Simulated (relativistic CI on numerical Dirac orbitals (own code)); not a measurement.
**Calculated levels, Ac XXXIV**

Calculated at this level of theory: Dirac-Coulomb-Breit CI, KLI orbitals optimised for each configuration, QED by a radiative potential, unscaled Slater integrals (own radial code, finite nucleus).

Configurations in the expansion (outside the closed core [Ar] 3d10): 4s²4p⁶4d¹⁰4f¹⁰, 4s²4p⁶4d¹⁰4f⁹5s, 4s²4p⁶4d⁹4f¹¹, 4s²4p⁶4d¹⁰4f⁸5s², 4s²4p⁶4d⁸4f¹², 4s²4p⁵4d¹⁰4f¹¹, 4s4p⁶4d¹⁰4f¹¹, 4s²4p⁴4d¹⁰4f¹², 4s²4p⁶4d¹⁰4f⁹6s, 4p⁶4d¹⁰4f¹², 4s4p⁶4d⁹4f¹², 4s4p⁵4d¹⁰4f¹². Levels of other configurations are missing.

The lowest level is 4s²4p⁶4d¹⁰4f¹⁰ ⁵I8, with 66 % of that term; Hund's rules for 4s²4p⁶4d¹⁰4f¹⁰ give ⁵I with J = 8, in agreement.

| No. | Configuration | Term | J | E (eV) | % | Next component (%) | Landé g |
| --- | --- | --- | --- | --- | --- | --- | --- |
| 1 | 4s²4p⁶4d¹⁰4f¹⁰ | ⁵I | 8 | 0.0000 | 66 | 29 ³K | 1.196 |
| 2 | 4s²4p⁶4d¹⁰4f¹⁰ | ³G | 5 | 5.3623 | 46 | 23 ⁵F | 1.188 |
| 3 | 4s²4p⁶4d¹⁰4f¹⁰ | ³D | 2 | 6.3099 | 30 | 24 ³P | 1.211 |
| 4 | 4s²4p⁶4d¹⁰4f¹⁰ | ³H | 6 | 7.8398 | 46 | 22 ⁵I | 1.155 |
| 5 | 4s²4p⁶4d¹⁰4f¹⁰ | ⁵I | 7 | 8.4046 | 84 | 14 ³K | 1.148 |
| 6 | 4s²4p⁶4d¹⁰4f¹⁰ | ³F | 4 | 9.5582 | 45 | 28 ⁵F | 1.200 |
| 7 | 4s²4p⁶4d¹⁰4f¹⁰ | ³F | 4 | 10.4705 | 33 | 23 ¹G | 1.070 |
| 8 | 4s²4p⁶4d¹⁰4f¹⁰ | ⁵I | 8 | 12.2307 | 28 | 27 ³K | 1.094 |
| 9 | 4s²4p⁶4d¹⁰4f¹⁰ | ⁵F | 5 | 13.0487 | 33 | 31 ⁵I | 1.106 |
| 10 | 4s²4p⁶4d¹⁰4f¹⁰ | ⁵S | 2 | 13.1324 | 30 | 20 ¹D | 1.392 |
| 11 | 4s²4p⁶4d¹⁰4f¹⁰ | ³G | 4 | 13.8337 | 34 | 24 ⁵F | 1.068 |
| 12 | 4s²4p⁶4d¹⁰4f¹⁰ | ⁵G | 6 | 13.9713 | 54 | 33 ⁵I | 1.214 |
| 13 | 4s²4p⁶4d¹⁰4f¹⁰ | ⁵F | 3 | 14.6873 | 53 | 26 ³D | 1.230 |
| 14 | 4s²4p⁶4d¹⁰4f¹⁰ | ³D | 1 | 14.8554 | 51 | 32 ⁵F | 0.502 |
| 15 | 4s²4p⁶4d¹⁰4f¹⁰ | ³F | 2 | 15.6532 | 42 | 20 ⁵S | 1.055 |
| 16 | 4s²4p⁶4d¹⁰4f¹⁰ | ³L | 9 | 15.7286 | 82 | 18 ³M | 1.089 |
| 17 | 4s²4p⁶4d¹⁰4f¹⁰ | ⁵G | 5 | 15.9801 | 45 | 28 ⁵F | 1.244 |
| 18 | 4s²4p⁶4d¹⁰4f¹⁰ | ³K | 7 | 16.8514 | 38 | 36 ³I | 1.043 |
| 19 | 4s²4p⁶4d¹⁰4f¹⁰ | ⁵D | 4 | 17.5670 | 29 | 21 ⁵I | 1.106 |
| 20 | 4s²4p⁶4d¹⁰4f¹⁰ | ³F | 3 | 17.7133 | 40 | 32 ⁵G | 1.047 |
| 21 | 4s²4p⁶4d¹⁰4f¹⁰ | ³M | 10 | 18.3270 | 89 | 11 ¹N | 1.084 |
| 22 | 4s²4p⁶4d¹⁰4f¹⁰ | ³K | 6 | 19.1036 | 31 | 30 ³H | 1.013 |
| 23 | 4s²4p⁶4d¹⁰4f¹⁰ | ¹H | 5 | 19.9776 | 26 | 25 ³I | 1.000 |
| 24 | 4s²4p⁶4d¹⁰4f¹⁰ | ³P | 0 | 20.1730 | 64 | 24 ⁵D |  |
| 25 | 4s²4p⁶4d¹⁰4f¹⁰ | ⁵D | 3 | 20.2289 | 36 | 35 ³F | 1.262 |
| 26 | 4s²4p⁶4d¹⁰4f¹⁰ | ³H | 6 | 20.3084 | 35 | 33 ⁵I | 1.101 |
| 27 | 4s²4p⁶4d¹⁰4f¹⁰ | ¹G | 4 | 21.4288 | 36 | 32 ³H | 0.976 |
| 28 | 4s²4p⁶4d¹⁰4f¹⁰ | ³P | 2 | 21.4602 | 27 | 26 ⁵F | 1.198 |
| 29 | 4s²4p⁶4d¹⁰4f¹⁰ | ¹L | 8 | 21.6244 | 42 | 30 ³L | 1.018 |
| 30 | 4s²4p⁶4d¹⁰4f¹⁰ | ³I | 6 | 21.7309 | 36 | 22 ³H | 1.041 |

Energies count from the lowest computed level.

The mean weight of the leading LS term, summed over parents, in these 30 levels is 44 %, and that of the leading jj configuration (from the same eigenvectors) 81 %, so jj coupling describes them better and the LS labels are nominal.

At this charge energies of transitions that change n are usually good to better than 1 %, and those within a shell (Δn = 0) to a few per cent. Terms inside the open d or f shell come out 10 to 20 % too wide with unscaled integrals.

LS names give the leading component of a level, which can be under half, so a name can repeat, a term be missing and a line seem to break the LS rules.

The calculation behind this took 1.7 s of wall time on one thread (processor not recorded).
